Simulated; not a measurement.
The same ligand exchange along the group B, Al, Ga, In.

Gas-phase electronic energies from the program, PBE0-D4/def2-TZVP geometries. CBS: MP2 limit from def2 TZ/QZ plus the TZ coupled-cluster correction, frozen cores. This one scheme is used for every species. Functionals use def2-TZVPP. def2 core potentials past Kr. For Ga, In outer-core shells are correlated without core-valence functions, which leaves a few kJ/mol of doubt a bond. Scalar relativity is left out up to krypton. Each species was taken in one conformer, which may not be the lowest.

| reaction | LDA (SPW92) (kJ/mol) | MP2/CBS(def2) (kJ/mol) | HF/CBS(def2) (kJ/mol) | CCSD(T)/CBS(def2) (kJ/mol) |
| --- | --- | --- | --- | --- |
| `CCB(Cl)Cl` + CH₃NH₂ → `CNB(Cl)Cl` + `CC` | -134 | -129 | -132 | -127 |
| `C[CH2][Al]([Cl])[Cl]` + CH₃NH₂ → `C[NH][Al]([Cl])[Cl]` + `CC` | -95 | -102 | -109 | -100 |
| `C[CH2][Ga]([Cl])[Cl]` + CH₃NH₂ → `C[NH][Ga]([Cl])[Cl]` + `CC` | -47 | -49 | -58 | -48 |
| `C[CH2][In]([Cl])[Cl]` + CH₃NH₂ → `C[NH][In]([Cl])[Cl]` + `CC` | -15 | -20 | -26 | -21 |

Largest T1 diagnostic: 0.013, for `C[NH][In]([Cl])[Cl]`.

Wall-clock times of runs on species here: PBE0-D4/def2-TZVP vibrational analysis (10 runs), 20 s to 3.9 min each. They ran on 2 to 4 threads of various AMD EPYC, Arm Neoverse and Intel Xeon processors (where recorded), plus one NVIDIA H100 GPU for one of the runs. Some shared hosts and GPUs; development build.
